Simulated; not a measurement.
Computed order of ionisation of thallium. At each step one electron was removed from each of the four highest sub-shells of the ion before, moves of one valence electron (up to charge 6) and the configuration listed by NIST were tried, and the lowest configuration was kept. Level of theory: scalar-relativistic Kohn-Sham, PBEsol, spin-polarised, spherical densities, finite nucleus; Fermi nuclear charge, rms radius of each element as measured or else 0.836 A^(1/3) + 0.57 fm (a radial shooting solver on a logarithmic mesh with Libxc functionals). Open shells are filled with parallel spins first.

species  lowest configuration found  NIST configuration  margin to the next tried (eV)  IE (eV)  NIST IE (eV)       kind
Tl                         [Hg] 6p1                same                          6.245    5.317         6.108       exp.
Tl+                            [Hg]                same                          7.567   20.580        20.428       exp.
Tl2+             [Xe] 4f14 5d10 6s1                same                          8.635   30.403        29.852       exp.
Tl3+                 [Xe] 4f14 5d10                same                          9.457   51.628         51.14       exp.
Tl4+                  [Xe] 4f14 5d9                same                         12.081   66.785          62.6       exp.
Tl5+                  [Xe] 4f14 5d8                same                         14.778   82.693            80     theory
Tl6+                  [Xe] 4f14 5d7                same                         17.501   99.239            98     theory
Tl7+                  [Xe] 4f14 5d6                same                         66.269   116.32           116     theory
Tl8+                  [Xe] 4f14 5d5                same                         67.667   139.42           135     theory
Tl9+                  [Xe] 4f14 5d4                same                         63.524   158.26           158     theory
Tl10+                 [Xe] 4f14 5d3                same                         65.582   177.58           177     theory
Tl11+                 [Xe] 4f14 5d2                same                         67.768   197.31           198     theory
Tl12+                 [Xe] 4f14 5d1                same                         70.108   217.38           218  semi-emp.
Tl13+                     [Xe] 4f14                same                         72.644   313.16           307  semi-emp.

Reference values: NIST Atomic Spectra Database (exp. = measured, semi-emp. = semi-empirical, theory = theoretical value adopted there). Open shells are spherical and high-spin; term and fine-structure splittings are not resolved. Spin-orbit splitting is averaged out at the scalar-relativistic level.

Beside tabulated values, note that scalar-relativistic runs lack spin-orbit coupling.

Cost: 15 timed runs behind this took 0.2 to 3 s of wall time each (median 0.23 s), on one thread (processor not recorded).
